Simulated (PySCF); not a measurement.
Match the calculated data to a structure.

All candidates are C6H6O2.

* Dipole: 2.42 D [CAM-B3LYP/def2-SVPD]
* 1H NMR: chemical shifts (computed TMS as zero) by class: 5.95 (1 H), 5.93 (2 H), 2.29 (3 H) ppm [GIAO PBE0/pcSseg-1]
* Polarisability: 94.5 au [CAM-B3LYP/def2-SVPD]
* 13C NMR: chemical shifts (computed TMS as zero) by class: 192.0 (1 C), 182.7 (1 C), 169.7 (1 C), 118.3 (1 C), 108.8 (1 C), 23.3 (1 C) ppm [GIAO PBE0/pcSseg-1]
* UV, first state: lowest singlet excitation: 3.69 eV (336 nm, f = 0.000) [TDDFT CAM-B3LYP/def2-SVPD]
* Rotational structure: rotational constants A, B, C: 3.859, 1.273, 0.963 GHz [GFN2-xTB]
* UV, strongest line: among the 8 lowest singlet transitions: S2 at 4.82 eV (257 nm, f = 0.638) [TDDFT CAM-B3LYP/def2-SVPD]
* Triplet: lowest triplet excitation (Tamm–Dancoff): 2.43 eV [TDA CAM-B3LYP/def2-SVPD]

Gas-phase values; electronic properties from PySCF, density fitting. Levels stand in brackets. Isolated species at its GFN2-xTB geometry (one conformer only). NMR classes are plain means over equivalent atoms (diastereotopic ones count apart unless rotation or inversion swaps them), as if these changed places fast.

Question: Which candidate is it?
A. `C#C/C=C\C(=O)OC`
B. `C=C=C=C(C)C(=O)O`
C. `C#CCC(=C)C(=O)O`
D. `Cc1cccc(=O)o1`

Answer: B. It is `C=C=C=C(C)C(=O)O`. Numbering: `[CH2:1]=[C:2]=[C:3]=[C:4]([CH3:5])[C:6](=[O:7])[OH:8]`. Its formula, C6H6O2, gives 4 degrees of unsaturation: 0 rings and 4 π bonds in the structure found. 6 carbons fall into 6 classes; from least to most shielded: central carbon of cumulated double bonds [C3] (192.0 ppm), central carbon of cumulated double bonds [C2] (182.7 ppm), carboxylic acid carbon [C6] (169.7 ppm), outer carbon of cumulated double bonds [C4] (118.3 ppm), outer carbon of cumulated double bonds [C1] (108.8 ppm), methyl carbon [C5] (23.3 ppm). Hydrogen classes from least to most shielded: 1 H on an acid hydroxyl oxygen, O8 (5.95 ppm), 2 H on an outer carbon of cumulated double bonds, C1 (5.93 ppm), 3 H on a methyl carbon, C5 (2.29 ppm, a mean of values up to 0.5 ppm apart in this geometry). S1 is mainly HOMO−1→LUMO (weight 0.95); the largest Löwdin shares of the orbital it empties are 0.27 on a central carbon of cumulated double bonds, 0.26 on a central carbon of cumulated double bonds, 0.17 on the acid carbonyl oxygen and 0.07 on an outer carbon of cumulated double bonds, of the orbital it fills 0.21 on an outer carbon of cumulated double bonds, 0.16 on a central carbon of cumulated double bonds, 0.16 on an outer carbon of cumulated double bonds and 0.15 on a central carbon of cumulated double bonds. The optimised geometry has point group Cs and is an asymmetric top.

The others, at the same levels:
- `Cc1cccc(=O)o1` fails: its computed 13C shifts are 172.9 (1 C), 164.0 (1 C), 149.4 (1 C), 119.6 (1 C), 107.7 (1 C), 23.8 (1 C) ppm, 1H shifts are 7.31 (1 H), 6.21 (1 H), 5.89 (1 H), 2.33 (3 H) ppm and rotational constant A is 3.645 GHz (against 3.859 GHz).
- `C#CCC(=C)C(=O)O` fails: its computed 13C shifts are 170.5 (1 C), 142.8 (1 C), 139.2 (1 C), 86.5 (1 C), 77.2 (1 C), 25.4 (1 C) ppm, 1H shifts are 6.93 (1 H), 6.32 (1 H), 6.09 (1 H), 3.31 (2 H), 1.52 (1 H) ppm and rotational constant A is 3.113 GHz (against 3.859 GHz).
- `C#C/C=C\C(=O)OC` fails: its computed 13C shifts are 171.8 (1 C), 139.6 (1 C), 132.7 (1 C), 108.8 (1 C), 84.8 (1 C), 53.5 (1 C) ppm, 1H shifts are 6.45 (1 H), 6.38 (1 H), 3.91 (3 H), 3.85 (1 H) ppm and rotational constant A is 5.531 GHz (against 3.859 GHz).

Each candidate is one conformer, not necessarily the lowest. Dipoles, sizes and rotational constants follow the conformer. The torsions of the flexible species, by atom-mapped SMILES:
- `[CH2:1]=[C:2]=[C:3]=[C:4]([CH3:5])[C:6](=[O:7])[OH:8]`: C3–C4–C6–O7 180°, H–O8–C6–C4 180°
- `[CH:1]#[C:2][CH2:3][C:4](=[CH2:5])[C:6](=[O:7])[OH:8]`: C2–C3–C4–C5 102°, C3–C4–C6–O7 172°, H–O8–C6–C4 179°
- `[CH:1]#[C:2]/[CH:3]=[CH:4]\[C:5](=[O:6])[O:7][CH3:8]`: C3–C4–C5–O6 0°, C4–C5–O7–C8 180°

Wall time of the runs with 14 atoms in the input: PBE0/pcSseg-1 NMR shielding (4 runs), 18 to 80 s each; TDDFT CAM-B3LYP/def2-SVPD, 75 s; TDDFT PBE0/def2-SVPD, 1.8 min. They ran on one thread of Arm Neoverse V2 or Intel Xeon at 2.5 GHz (where recorded). The times give a sense of scale, and aren't a controlled comparison. Some hosts were shared with other jobs, which can slow a run.
